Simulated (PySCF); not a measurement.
I₂In (SMILES [I][In+][I]), charge +1, singlet, at a GFN2-xTB geometry (such geometries of metal compounds can be far from the true shape) (core potentials on I, In). Base run: R2SCAN/def2-SVP in PySCF.

PySCF was given this input:
```python
from pyscf import gto, scf, dft

mol = gto.Mole()
mol.atom = '''
    In    0.00000000    0.00000000    0.00000000
    I    -0.00000000   -0.00000000   -2.71854578
    I     0.00000000    0.00000000    2.71854578
'''
mol.basis = 'def2-svp'
mol.ecp = {'I': 'def2-svp', 'In': 'def2-svp'}
mol.charge = 1
mol.verbose = 3
mol.build()

mf = dft.RKS(mol)
mf.xc = 'r2scan'
mf.kernel()
```

Variants of this job, named by their change:

```tsv
change	ΔE vs base (eV)	<S^2>	SCF cycles	outcome
base	0.00	0.000	11	converged
charge = 3; multiplicity = 1	-	-	50	not converged
charge = 1; multiplicity = 5; reference = restricted open-shell	-	-	20	not converged
charge = 2; multiplicity = 4	?	?	11	converged
charge = 2; multiplicity = 2	14.47	0.756	12	converged
charge = 1; multiplicity = 3	1.74	2.007	15	converged
charge = 2; multiplicity = 2; reference = restricted open-shell	-	-	50	not converged
charge = 0; multiplicity = 2	-7.56	0.754	11	converged
reference = unrestricted	0.00	0.000	11	converged
charge = 1; multiplicity = 5	?	?	11	converged
```

Question: Some entries are withheld; supply them.

Answer: 
- charge = 2; multiplicity = 4, ΔE vs base (eV): 15.96
- charge = 2; multiplicity = 4, <S^2>: 3.759
- charge = 1; multiplicity = 5, ΔE vs base (eV): 5.73
- charge = 1; multiplicity = 5, <S^2>: 6.009

Open shells are given as the SCF converged; they aren't shown to be the lowest states, and a large step between rows can be another state.

All states are at the same geometry, so the differences are vertical. Another spin state of an ion may lie lower. Anions depend strongly on diffuse functions, and one that lies above the neutral species isn't bound at this level. A row whose <S^2> is well above S(S+1) is a mixture of spin states.
